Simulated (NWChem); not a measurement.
|  | SMILES | formula | geometry optimised at |
|---|---|---|---|
| A | C=CC(F)F | C3H4F2 | PBE-D3(BJ)/def2-SVP |
| B | F[SiH2][SiH2]Cl | Si2H4ClF | B3LYP/6-31G* (spherical d) |
| C | O[Si@]1([SiH3])OC[SiH2]1 | CH8O2Si3 | B3LYP/6-31G* (spherical d) |
| D | [F][Sn]([F])([F])[F] | SnF4 | PBE0/def2-SVP |

### Question
Rank by vertical ionisation energy (ΔSCF), lowest first, as NWChem gives it at M06-2X/def2-SVP; def2 core potentials past Kr. Flexible species stand in one conformer each, which need not be the lowest.

### Answer
C (9.02 eV), B (10.55 eV), A (10.80 eV), D (15.53 eV)
